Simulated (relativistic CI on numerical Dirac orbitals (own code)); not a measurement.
Calculated levels, At³³⁺

Computed by Dirac-Coulomb-Breit CI, separate exchange-only KLI orbitals for each configuration, model QED, unscaled Slater integrals (own radial code, finite nucleus).

Configurations in the expansion (outside the closed core [Ar] 3d10): 4s²4p⁶4d¹⁰4f⁶, 4s²4p⁶4d⁹4f⁷, 4s²4p⁶4d¹⁰4f⁵5s, 4s²4p⁶4d¹⁰4f⁵5p, 4s²4p⁶4d¹⁰4f⁴5s², 4s²4p⁵4d¹⁰4f⁷, 4s²4p⁶4d¹⁰4f⁴5s5p, 4s²4p⁶4d¹⁰4f⁵6p, 4p⁶4d¹⁰4f⁸. Levels of other configurations are missing.

The lowest level is 4s²4p⁶4d¹⁰4f⁶ ⁵D0, with 44 % of that term; Hund's rules for 4s²4p⁶4d¹⁰4f⁶ give ⁷F with J = 0, of which the calculation keeps J, while another term leads.

```
No.  Configuration  Term   J   E (eV)   %  Next component (%)
  1  4s²4p⁶4d¹⁰4f⁶    ⁵D   0   0.0000  44               30 ³P
  2  4s²4p⁶4d¹⁰4f⁶    ⁷F   1   4.3869  45               45 ⁵D
  3  4s²4p⁶4d¹⁰4f⁶    ⁷F   2   7.5280  62               27 ⁵D
  4  4s²4p⁶4d¹⁰4f⁶    ⁷F   3   9.6503  66               12 ⁵D
  5  4s²4p⁶4d¹⁰4f⁶    ⁵G   6  10.9925  25               18 ⁷F
  6  4s²4p⁶4d¹⁰4f⁶    ⁷F   4  11.1651  62               13 ⁵G
  7  4s²4p⁶4d¹⁰4f⁶    ⁷F   0  11.7187  61               29 ³P
  8  4s²4p⁶4d¹⁰4f⁶    ⁷F   5  12.0287  51               22 ⁵G
  9  4s²4p⁶4d¹⁰4f⁶    ⁷F   6  14.8990  29               26 ⁵L
 10  4s²4p⁶4d¹⁰4f⁶    ⁷F   1  15.5569  39               27 ⁵D
 11  4s²4p⁶4d¹⁰4f⁶    ³F   2  16.1315  32               21 ⁵G
 12  4s²4p⁶4d¹⁰4f⁶    ³G   3  17.0522  26               21 ⁵H
 13  4s²4p⁶4d¹⁰4f⁶    ⁵L   7  18.0293  43               24 ³K
 14  4s²4p⁶4d¹⁰4f⁶    ³I   5  18.1146  21               20 ⁷F
 15  4s²4p⁶4d¹⁰4f⁶    ³H   4  18.1679  20               18 ⁵I
 16  4s²4p⁶4d¹⁰4f⁶    ⁵D   2  18.5405  49               18 ⁵F
 17  4s²4p⁶4d¹⁰4f⁶    ³M  10  20.0422  34               28 ⁵L
 18  4s²4p⁶4d¹⁰4f⁶    ⁵L   8  20.1096  43               17 ³K
 19  4s²4p⁶4d¹⁰4f⁶    ⁵L   6  20.1462  26               21 ⁷F
 20  4s²4p⁶4d¹⁰4f⁶    ⁵D   3  20.2594  25               21 ⁵G
 21  4s²4p⁶4d¹⁰4f⁶    ⁵G   5  20.4898  16               15 ⁵H
 22  4s²4p⁶4d¹⁰4f⁶    ⁵H   4  20.5583  26               26 ⁵G
 23  4s²4p⁶4d¹⁰4f⁶    ⁵G   2  21.3249  35               15 ⁵P
 24  4s²4p⁶4d¹⁰4f⁶    ⁵L   9  21.4073  48               24 ³M
 25  4s²4p⁶4d¹⁰4f⁶    ⁵D   3  22.3829  24               23 ⁵G
 26  4s²4p⁶4d¹⁰4f⁶    ⁵H   4  22.3829  26               17 ³H
 27  4s²4p⁶4d¹⁰4f⁶    ⁵H   7  22.5830  27               24 ⁵I
 28  4s²4p⁶4d¹⁰4f⁶    ⁵D   0  22.6354  64               15 ¹S
 29  4s²4p⁶4d¹⁰4f⁶    ⁵K   6  22.7897  26               19 ³H
 30  4s²4p⁶4d¹⁰4f⁶    ⁵I   5  22.8051  28               20 ⁵G
```

Energies count from the lowest computed level.

The mean weight of the leading LS term, summed over parents, in these 30 levels is 37 %, and that of the leading jj configuration (from the same eigenvectors) 63 %, so jj coupling describes them better and the LS labels are nominal.

At this charge energies of transitions that change n are usually good to better than 1 %, and those within a shell (Δn = 0) to a few per cent. Terms inside the open d or f shell come out 10 to 20 % too wide with unscaled integrals.

LS names give the leading component of a level, which can be under half, so a name can repeat, a term be missing and a line seem to break the LS rules.

Run time: the calculation behind this took 14 s (wall time) on one thread (processor not recorded).
